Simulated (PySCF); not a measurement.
# ECD: `InChI=1S/C4H5FO3/c5-2-3(7)4(2)8-1-6/h1-4,7H/t2-,3+,4+/m0/s1`

Molfile (atoms numbered from 1):
```
C4H5FO3
     RDKit          3D

 13 13  0  0  0  0  0  0  0  0999 V2000
    2.6668    0.7791    0.7581 O   0  0  0  0  0  0  0  0  0  0  0  0
    2.4525    0.0460   -0.1581 C   0  0  0  0  0  0  0  0  0  0  0  0
    1.2673   -0.3972   -0.5633 O   0  0  0  0  0  0  0  0  0  0  0  0
    0.1333    0.0438    0.1454 C   0  0  1  0  0  0  0  0  0  0  0  0
   -1.1508    0.2633   -0.6245 C   0  0  2  0  0  0  0  0  0  0  0  0
   -1.9927    1.3105   -0.3340 O   0  0  0  0  0  0  0  0  0  0  0  0
   -1.0119   -0.9231    0.2899 C   0  0  2  0  0  0  0  0  0  0  0  0
   -1.6910   -0.8777    1.4715 F   0  0  0  0  0  0  0  0  0  0  0  0
    3.2220   -0.3833   -0.8186 H   0  0  0  0  0  0  0  0  0  0  0  0
    0.3679    0.6901    0.9855 H   0  0  0  0  0  0  0  0  0  0  0  0
   -1.1242    0.0714   -1.6896 H   0  0  0  0  0  0  0  0  0  0  0  0
   -2.1989    1.3106    0.6100 H   0  0  0  0  0  0  0  0  0  0  0  0
   -0.9448   -1.9329   -0.0899 H   0  0  0  0  0  0  0  0  0  0  0  0
  1  2  2  0
  2  3  1  0
  3  4  1  0
  4  5  1  0
  5  6  1  0
  5  7  1  0
  7  8  1  0
  7  4  1  0
  2  9  1  0
  4 10  1  1
  5 11  1  6
  6 12  1  0
  7 13  1  6
M  END
```

Theory: TDDFT BHandHLYP/def2-SVPD circular dichroism and optical rotation, one conformer, gas phase in PySCF. Geometry: GFN2-xTB.

The molecule is flexible and this is one conformer; a measurement averages over conformers. States above about 9.2 eV (minus the energy of the highest occupied orbital) lie near or above the ionisation threshold and depend on the basis.

(1) What are the CIP labels of the stereocentres?

(2) Which excitations and rotatory strengths does the calculation give?

Answers

(1) C4 S, C5 S, C7 S.

(2) Rotatory strengths R in 10⁻⁴⁰ esu² cm², velocity form and length form (origin at the centre of mass); f in length form.
| state | E (eV) | λ (nm) | f | R (velocity) | R (length) | main |
| --- | --- | --- | --- | --- | --- | --- |
| 1 | 6.21 | 200 | 0.002 | +0.8 | +0.8 | HOMO−2→LUMO 0.85 |
| 2 | 7.12 | 174 | 0.008 | +4.2 | +4.6 | HOMO→LUMO+1 0.76 |
| 3 | 7.70 | 161 | 0.167 | -7.3 | -6.8 | HOMO→LUMO 0.79 |
| 4 | 7.86 | 158 | 0.003 | +3.1 | +1.9 | HOMO−1→LUMO+1 0.66 |
| 5 | 8.06 | 154 | 0.013 | +6.5 | +5.6 | HOMO→LUMO+2 0.50, HOMO→LUMO+3 0.32 |
| 6 | 8.43 | 147 | 0.0009 | +3.5 | +3.6 | HOMO→LUMO+5 0.26, HOMO→LUMO+2 0.24 |
| 7 | 8.67 | 143 | 0.022 | -4.1 | -4.4 | HOMO−1→LUMO 0.76, HOMO→LUMO 0.08 |
| 8 | 8.83 | 140 | 0.014 | +13.0 | +12.0 | HOMO→LUMO+4 0.77 |
| 9 | 8.89 | 140 | 0.010 | -22.3 | -20.3 | HOMO−1→LUMO+2 0.55, HOMO−1→LUMO+3 0.27 |
| 10 | 9.01 | 138 | 0.018 | +0.5 | +0.2 | HOMO→LUMO+5 0.25, HOMO→LUMO+3 0.24 |
| 11 | 9.13 | 136 | 0.016 | +3.7 | +3.8 | HOMO−2→LUMO+2 0.31, HOMO−1→LUMO+3 0.17 |
| 12 | 9.35 | 133 | 0.010 | -8.3 | -9.5 | HOMO−1→LUMO+5 0.32 |
| 13 | 9.41 | 132 | 0.004 | -6.0 | -7.0 | HOMO−4→LUMO 0.61, HOMO−5→LUMO 0.12 |
| 14 | 9.44 | 131 | 0.006 | -6.8 | -7.3 | HOMO→LUMO+6 0.35, HOMO→LUMO+5 0.20 |
| 15 | 9.53 | 130 | 0.005 | +0.8 | +0.5 | HOMO−1→LUMO+4 0.75 |
| 16 | 9.68 | 128 | 0.058 | -15.9 | -17.0 | HOMO−3→LUMO 0.31, HOMO−2→LUMO+1 0.17 |

Among the states computed, the strongest CD band (largest |R|) is state 9. The largest dissymmetry factor in size, g = 4R/(D+G), with D and G the electric and magnetic dipole strengths, is +0.053 for state 6 (velocity form, f = 0.0008), among bands with |R| over 0.5. The mirror image has the same energies and oscillator strengths and all R with the opposite sign.

Cost: a run of the PySCF calculation behind this (13 atoms in its input) took 66 s on one thread of Arm Neoverse V2, with a peak memory of 0.92 GiB. The host was shared with other jobs, which can slow a run.
